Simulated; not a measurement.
Someone proposes this structure and relaxes it. [MoH2F3]+, start shape: pentagonal planar.

```xyz
6

Mo     0.0565     0.0410     0.0000
H      1.8988     0.0410     0.0000
H      0.6258     1.7932     0.0000
F     -1.6435     1.2761     0.0000
F     -1.6435    -1.1940     0.0000
F      0.7058    -1.9574     0.0000
```
Charge +1, spin multiplicity 1.

**Question.** Describe the outcome of relaxing it with PBE-D3(BJ)/def2-TZVP with def2 ECPs, restricted as run.

**Answer.** After 18 energy evaluations the energy has fallen by 146.7 kcal/mol and it ends as a complex of F3Mo + H2 (closest contact H3···F4 2.4 Å, total charge +1). Against the intended bonding: No longer counted as bonds: Mo1–H2 (1.84 → 2.68 Å), Mo1–H3 (1.84 → 2.68 Å). Newly counted as bonds: H2–H3 (2.17 → 0.76 Å). The end point (C2v): first-order saddle, 154i cm⁻¹. The lowest imaginary mode moves mainly H3, H2. The symmetry of the start probably held the run here.
Pushed off the saddle, the structure relaxes by a further 27.6 kcal/mol and now the intended bonds are there, in a shape that is five-coordinate with largest angles of 124° and 124°. No longer counted as bonds: H2–H3 (0.76 → 1.48 Å). Newly counted as bonds: Mo1–H2 (2.68 → 1.67 Å), Mo1–H3 (2.68 → 1.67 Å). The end point (Cs): minimum.

Final geometry:
Distances (Å): Mo1–H2 1.666, Mo1–H3 1.666, Mo1–F4 1.774, Mo1–F5 1.804, Mo1–F6 1.804; angles (°): H2–Mo1–H3 52.9, H2–Mo1–F4 102.4, H2–Mo1–F5 121.5, H2–Mo1–F6 81.8, H3–Mo1–F4 102.4, H3–Mo1–F5 81.8, H3–Mo1–F6 121.5, F4–Mo1–F5 124.1, F4–Mo1–F6 124.1, F5–Mo1–F6 96.6.

At the first point: The multiplicity was held at 1; other spin states were not compared, and one may lie lower. At the first point: Which piece holds the charge is not read from the run. Bonds are judged by distance (1.2 times the sum of covalent radii, 1.32 for bridging hydrogen, 1.5 where pieces are held stiffly; atoms across a flat four-ring of two O, N, S or halogen bridges, and doubly bridged s-block atoms, are not joined).
